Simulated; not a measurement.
Species: neutral darmstadtium. Configuration: [Rn] 5f14 6d9 7s1 (a chosen configuration; the ground configuration is not known).

Calculated with a radial shooting solver on a logarithmic mesh with Libxc functionals: Dirac Kohn-Sham, PBEsol, spin-unpolarised, spherical densities, finite nucleus; open shells fill j = l - 1/2 first; Fermi nuclear charge, rms radius 6.05 fm (estimated from 0.836 A^(1/3) + 0.57 fm).

Energy parts (eV):
total: -1225920.61
kinetic: 1714348.58
electron-nucleus: -3362674.23
Hartree: 440564.08
exchange-correlation: -18159.04

Orbitals (lengths in bohr, moments of r in powers of bohr):
| orbital | occ. | eigenvalue (eV) | <r^4> | <1/r> | <r> | small-component weight |
|---|---|---|---|---|---|---|
| 1s1/2 | 2 | -182135.6 | 7.027e-08 | 177.5 | 0.01017 | 1.96e-01 |
| 2s1/2 | 2 | -36668.08 | 8.534e-06 | 47.24 | 0.04173 | 4.83e-02 |
| 2p1/2 | 2 | -35713.71 | 4.484e-06 | 47.79 | 0.03253 | 4.89e-02 |
| 2p3/2 | 4 | -25934.49 | 0.00001274 | 28.13 | 0.04556 | 3.74e-02 |
| 3s1/2 | 2 | -9764.800 | 0.0003067 | 16.63 | 0.1103 | 1.69e-02 |
| 3p1/2 | 2 | -9295.699 | 0.0002479 | 16.67 | 0.1021 | 1.70e-02 |
| 3p3/2 | 4 | -6942.024 | 0.0005261 | 11.43 | 0.1253 | 1.36e-02 |
| 3d3/2 | 4 | -6200.598 | 0.0003177 | 11.34 | 0.1069 | 1.35e-02 |
| 3d5/2 | 6 | -5788.825 | 0.0003853 | 10.53 | 0.1133 | 1.28e-02 |
| 4s1/2 | 2 | -2751.530 | 0.005788 | 7.086 | 0.2369 | 6.56e-03 |
| 4p1/2 | 2 | -2522.679 | 0.005589 | 7.011 | 0.2324 | 6.49e-03 |
| 4p3/2 | 4 | -1857.308 | 0.01070 | 5.228 | 0.2751 | 5.17e-03 |
| 4d3/2 | 4 | -1499.019 | 0.01021 | 5.061 | 0.2667 | 4.94e-03 |
| 4d5/2 | 6 | -1389.403 | 0.01196 | 4.772 | 0.2782 | 4.66e-03 |
| 4f5/2 | 6 | -918.4587 | 0.009960 | 4.556 | 0.2577 | 4.31e-03 |
| 4f7/2 | 8 | -886.4633 | 0.01072 | 4.449 | 0.2631 | 4.20e-03 |
| 5s1/2 | 2 | -693.9283 | 0.08545 | 3.267 | 0.4706 | 2.45e-03 |
| 5p1/2 | 2 | -592.6565 | 0.09391 | 3.165 | 0.4790 | 2.35e-03 |
| 5p3/2 | 4 | -404.9927 | 0.1800 | 2.472 | 0.5640 | 1.81e-03 |
| 5d3/2 | 4 | -257.0229 | 0.2444 | 2.266 | 0.5996 | 1.57e-03 |
| 5d5/2 | 6 | -230.1740 | 0.2900 | 2.146 | 0.6258 | 1.46e-03 |
| 6s1/2 | 2 | -116.9598 | 1.608 | 1.428 | 0.9784 | 6.96e-04 |
| 6p1/2 | 2 | -81.7575 | 2.226 | 1.312 | 1.052 | 6.02e-04 |
| 5f5/2 | 6 | -57.6964 | 0.7252 | 1.751 | 0.7451 | 1.02e-03 |
| 5f7/2 | 8 | -52.3369 | 0.8086 | 1.704 | 0.7638 | 9.82e-04 |
| 6p3/2 | 4 | -45.2207 | 5.346 | 1.009 | 1.299 | 3.98e-04 |
| 7s1/2 | 1 | -8.0247 | 102.8 | 0.4824 | 2.651 | 8.88e-05 |
| 6d3/2 | 4 | -7.2467 | 30.26 | 0.7111 | 1.840 | 1.98e-04 |
| 6d5/2 | 5 | -4.8415 | 49.36 | 0.6447 | 2.033 | 1.63e-04 |

The highest occupied level is 6d5/2 at -4.842 eV. The density falls to 0.001 e/bohr^3 at r = 4.44 bohr. The electron density at the nucleus is 2.913e+07 e/bohr^3. Summed over all electrons, <r^2> = 79.86 bohr^2, which gives a Langevin (diamagnetic) susceptibility term of -63.2 x 10^-6 cm^3/mol.

The calculation behind this took 0.22 s on one thread (processor not recorded).
